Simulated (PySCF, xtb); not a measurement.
C₃H₆OSi, SMILES C1=C[SiH2]CO1.

GFN2-xTB run with xtb at its own geometry gives an orbital gap of 4.17 eV and a dipole moment of 1.00 D.

Geometry: PBE0-D3(BJ)/def2-SVP. This is a generated structure with no PubChem entry under its InChIKey; it may be hypothetical. Other conformers were not sampled.

### Question
What does CAM-B3LYP/def2-TZVP run with PySCF give? (The exact figures need the calculation; the answer reports its results.)

### Answer
gap 9.27 eV (levels -8.00 and 1.27 eV), dipole 0.23 D.
